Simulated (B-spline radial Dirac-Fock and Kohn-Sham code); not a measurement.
**What relativity does to the binding energies of At¹³⁺**

System: astatine as At¹³⁺, [Xe] 4f14 5d4.

Both columns are ΔSCF binding energies of the configuration average from a B-spline atomic structure program: non-relativistic Hartree-Fock with a point nucleus, and Dirac-Fock with a finite nucleus and the Coulomb interaction alone, averaged over the two j levels with weights 2j+1.

| shell | Hartree-Fock (eV) | Dirac-Fock (eV) | shift (eV) | shift (%) |
| --- | --- | --- | --- | --- |
| 1s | 85949.4 | 96535.9 | +10586.52 | +12.32 |
| 2s | 14941.0 | 17818.7 | +2877.70 | +19.26 |
| 2p | 14394.4 | 15374.7 | +980.22 | +6.81 |
| 3s | 3858.1 | 4588.4 | +730.32 | +18.93 |
| 3p | 3596.3 | 3874.8 | +278.44 | +7.74 |
| 3d | 3112.8 | 3088.9 | -23.94 | -0.77 |
| 4s | 1106.7 | 1298.2 | +191.49 | +17.30 |
| 4p | 988.7 | 1058.1 | +69.38 | +7.02 |
| 4d | 771.0 | 763.1 | -7.92 | -1.03 |
| 4f | 473.0 | 449.7 | -23.30 | -4.93 |
| 5s | 387.0 | 432.2 | +45.28 | +11.70 |
| 5p | 339.1 | 353.8 | +14.66 | +4.32 |
| 5d | 262.9 | 260.2 | -2.71 | -1.03 |

Relativity binds 1s, 2s, 2p, 3s, 3p, 4s, 4p, 5s, 5p more strongly, among those listed most of all 2s in relative terms, and 3d, 4d, 4f, 5d more weakly, because the contracted s and p shells screen the nucleus better.

Values without a named source are computed, but for edge energies of neutral atoms, which are taken from tables.
